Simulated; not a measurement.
Mean bond length (Å) of eight silicon and germanium compounds: PBE-D3(BJ) beside PBE0-D3(BJ), computed with an electronic-structure code for isolated molecules in the bases named; differences from unrounded values. The eight are the first of their class met in an unordered collection, after screening for sound electronic states; none was chosen by its value. Each level has its own optimised geometry.

| molecule | basis | PBE0-D3(BJ) | PBE-D3(BJ) | difference |
|---|---|---|---|---|
| C3H12Si3, SMILES C1[SiH](CC1)[SiH2][SiH3] | def2-SVP | 1.511 | [?] | [?] |
| C5H12Si, SMILES CCC/C=C\[SiH3] | def2-SVP | 1.304 | 1.313 | 0.009 |
| C₂H₁₁NSi₃, SMILES [C@@H]1(N(C[SiH2]1)[SiH3])[SiH3] | def2-SVP | 1.511 | 1.522 | 0.011 |
| C2H10O2Si2, SMILES O[SiH2]CC[SiH2]O | def2-SVP | 1.398 | [?] | [?] |
| C2H8N2Si2, SMILES N[Si@@H]1C=N[C@H]1[SiH3] | def2-SVP | 1.457 | 1.468 | 0.012 |
| ClFH3NOSi, SMILES N[Si@@](O)(F)Cl | def2-SVP | 1.427 | 1.441 | 0.014 |
| B(Me)2(SiH3) (C₂H₉BSi), SMILES [SiH3]B(C)C | def2-SVP | 1.358 | 1.366 | 0.008 |
| Se(Br)(SiH3) (BrH3SeSi), SMILES Br[Se][SiH3] | def2-SVP | 1.821 | [?] | [?] |

Fill in the missing entries. (An estimate is asked for; the answer gives what the named calculation found.)


- Se(Br)(SiH3) (BrH3SeSi), SMILES Br[Se][SiH3], PBE-D3(BJ): 1.836
- Se(Br)(SiH3) (BrH3SeSi), SMILES Br[Se][SiH3], difference: 0.015
- C2H10O2Si2, SMILES O[SiH2]CC[SiH2]O, PBE-D3(BJ): 1.409
- C2H10O2Si2, SMILES O[SiH2]CC[SiH2]O, difference: 0.011
- C3H12Si3, SMILES C1[SiH](CC1)[SiH2][SiH3], PBE-D3(BJ): 1.520
- C3H12Si3, SMILES C1[SiH](CC1)[SiH2][SiH3], difference: 0.010

PBE-D3(BJ) lies below PBE0-D3(BJ) in 0 and above it in 8 of the eight; the mean signed difference is 0.011 and the largest 0.015 Å.
